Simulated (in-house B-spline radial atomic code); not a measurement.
Whole-atom quantities along the 26-electron series, configuration [Ar] 3d8. Breit and QED terms are first order and not part of the total energy; the density at the nucleus is averaged over the nuclear charge. Computed with a B-spline radial code for spherical atoms: Dirac-Hartree-Fock, average of the configuration, finite nuclei.

| ion | Z | E/Z² (Eh) | Σ<r²> (bohr²) | n(0)/Z³ (bohr⁻³) | Lamb diamagnetic shielding (ppm) | repulsion over attraction | Breit energy (eV) | self-energy (eV) | vacuum polarisation (eV) | Dirac less non-relativistic energy (Eh) |
| --- | --- | --- | --- | --- | --- | --- | --- | --- | --- | --- |
| Dy40+ | 66 | -2.5396 | 0.90966 | 2.3926 | 6781.82 | 0.076943 | 291.96 | 246.14 | -39.638 | -509.31 |
| Ho41+ | 67 | -2.5503 | 0.87457 | 2.483 | 6917.44 | 0.07576 | 307 | 260.24 | -42.514 | -544.31 |
| Er42+ | 68 | -2.5609 | 0.84138 | 2.5685 | 7054.42 | 0.074605 | 322.59 | 274.98 | -45.565 | -581.18 |
| Tm43+ | 69 | -2.5715 | 0.80997 | 2.6694 | 7192.92 | 0.073475 | 338.73 | 290.39 | -48.815 | -620.07 |
| Yb44+ | 70 | -2.5821 | 0.7802 | 2.7579 | 7332.85 | 0.072372 | 355.45 | 306.49 | -52.254 | -660.96 |
| Lu45+ | 71 | -2.5926 | 0.75196 | 2.8545 | 7474.36 | 0.071293 | 372.75 | 323.31 | -55.91 | -704 |
| Hf46+ | 72 | -2.6031 | 0.72515 | 2.9705 | 7617.58 | 0.070237 | 390.66 | 340.88 | -59.807 | -749.33 |
| Ta47+ | 73 | -2.6135 | 0.69967 | 3.0878 | 7762.46 | 0.069204 | 409.18 | 359.24 | -63.942 | -796.98 |
| W48+ | 74 | -2.624 | 0.67543 | 3.2091 | 7909.1 | 0.068192 | 428.33 | 378.42 | -68.332 | -847.05 |
| Re49+ | 75 | -2.6344 | 0.65236 | 3.3393 | 8057.58 | 0.067201 | 448.13 | 398.45 | -72.997 | -899.66 |
| Os50+ | 76 | -2.6449 | 0.63038 | 3.4674 | 8207.9 | 0.06623 | 468.59 | 419.36 | -77.94 | -954.86 |
| Ir51+ | 77 | -2.6553 | 0.60942 | 3.6151 | 8360.28 | 0.065278 | 489.73 | 441.18 | -83.206 | -1012.86 |
| Pt52+ | 78 | -2.6658 | 0.58943 | 3.7622 | 8514.66 | 0.064344 | 511.57 | 463.97 | -88.787 | -1073.69 |
| Au53+ | 79 | -2.6763 | 0.57033 | 3.9212 | 8671.2 | 0.063428 | 534.13 | 487.75 | -94.72 | -1137.5 |
| Hg54+ | 80 | -2.6868 | 0.55208 | 4.0836 | 8829.93 | 0.062529 | 557.41 | 512.58 | -101.01 | -1204.38 |
| Tl55+ | 81 | -2.6974 | 0.53463 | 4.2601 | 8991.01 | 0.061646 | 581.45 | 538.51 | -107.71 | -1274.51 |
| Pb56+ | 82 | ? | ? | ? | ? | ? | ? | ? | ? | ? |
| Bi57+ | 83 | -2.7186 | 0.50194 | 4.6352 | 9320.45 | 0.059927 | 631.87 | 593.82 | -122.36 | -1424.94 |
| Po58+ | 84 | -2.7294 | 0.48662 | 4.8309 | 9488.99 | 0.05909 | 658.28 | 623.3 | -130.36 | -1505.5 |
| At59+ | 85 | ? | ? | ? | ? | ? | ? | ? | ? | ? |
| Rn60+ | 86 | -2.751 | 0.45784 | 5.2338 | 9834.18 | 0.057457 | 713.63 | 686.13 | -147.85 | -1677.99 |
| Fr61+ | 87 | ? | ? | ? | ? | ? | ? | ? | ? | ? |
| Ra62+ | 88 | -2.773 | 0.43133 | 5.7287 | 10191.6 | 0.055874 | 772.53 | 754.6 | -167.7 | -1867.11 |
| Ac63+ | 89 | -2.7842 | 0.41884 | 6.0349 | 10375.4 | 0.055098 | 803.39 | 791.14 | -178.68 | -1968.48 |

(1) Fill in the row of Pb56+.

(2) Fill in the row of At59+.

(3) Fill in the row of Fr61+.

(4) With what power of Z does the column «self-energy (eV)» change over this range?

## Answers

(1) E/Z² (Eh): -2.708; Σ<r²> (bohr²): 0.51793; n(0)/Z³ (bohr⁻³): 4.4417; Lamb diamagnetic shielding (ppm): 9154.47; repulsion over attraction: 0.060779; Breit energy (eV): 606.26; self-energy (eV): 565.57; vacuum polarisation (eV): -114.81; Dirac less non-relativistic energy (Eh): -1347.98.

(2) E/Z² (Eh): -2.7402; Σ<r²> (bohr²): 0.47193; n(0)/Z³ (bohr⁻³): 5.0649; Lamb diamagnetic shielding (ppm): 9660.47; repulsion over attraction: 0.058265; Breit energy (eV): 685.55; self-energy (eV): 654.06; vacuum polarisation (eV): -138.92; Dirac less non-relativistic energy (Eh): -1589.98.

(3) E/Z² (Eh): -2.762; Σ<r²> (bohr²): 0.44432; n(0)/Z³ (bohr⁻³): 5.4795; Lamb diamagnetic shielding (ppm): 10011.4; repulsion over attraction: 0.056659; Breit energy (eV): 742.63; self-energy (eV): 719.63; vacuum polarisation (eV): -157.48; Dirac less non-relativistic energy (Eh): -1770.44.

(4) A fit of the logarithm of its size against log Z from Z = 66 to 89 has slope 3.90. One-loop self-energy scales as Z⁴F(Zα), where F varies slowly.

Run times: 48 timed runs behind this needed 0.03 to 0.89 s of wall time each (median 0.23 s), on one thread (processor not recorded).
